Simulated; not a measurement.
Co4+, 23 electrons, occupied as [Ar] 3d5 (the NIST ground configuration).

Method: non-relativistic Kohn-Sham, PBE, spin-polarised, spherical densities, point nucleus; open shells are filled with parallel spins first; computed with a radial shooting solver on a logarithmic mesh with Libxc functionals.

Energy parts (hartree):
| part | energy |
|---|---|
| total | -1378.37754 |
| kinetic | 1377.44539 |
| electron-nucleus | -3233.10079 |
| Hartree | 534.65355 |
| exchange-correlation | -57.37569 |

Orbitals (lengths in bohr, moments of r in powers of bohr):
| orbital | occ. | eigenvalue (hartree) | <1/r> | <r^2> |
|---|---|---|---|---|
| 1s down | 1 | -278.4715 | 26.51 | 0.004342 |
| 1s up | 1 | -278.4710 | 26.51 | 0.004342 |
| 2s up | 1 | -34.80278 | 5.701 | 0.07909 |
| 2s down | 1 | -34.68290 | 5.715 | 0.07871 |
| 2p up | 3 | -30.50823 | 5.656 | 0.06296 |
| 2p down | 3 | -30.41927 | 5.669 | 0.06257 |
| 3s up | 1 | -5.96945 | 1.842 | 0.6766 |
| 3s down | 1 | -5.72598 | 1.828 | 0.6851 |
| 3p up | 3 | -4.67320 | 1.729 | 0.7347 |
| 3p down | 3 | -4.43323 | 1.712 | 0.7495 |
| 3d up | 5 | -2.52306 | 1.467 | 0.9263 |
| 3d down | 0 | -2.28918 | 1.435 | 0.9927 |
| 4s up | 0 | -1.67715 | 0.6621 | 4.564 |
| 4s down | 0 | -1.58403 | 0.6491 | 4.721 |
| 4p up | 0 | -1.36190 | 0.5936 | 5.623 |

The highest occupied level is 3d up at -68.656 eV. Virial ratio -V/T = 2.00068. Summed over all electrons, <r^2> = 10.99 bohr^2, which gives a Langevin (diamagnetic) susceptibility term of -8.7 x 10^-6 cm^3/mol.

Run time: the run behind this took 0.17 s (wall time) on one thread (processor not recorded).
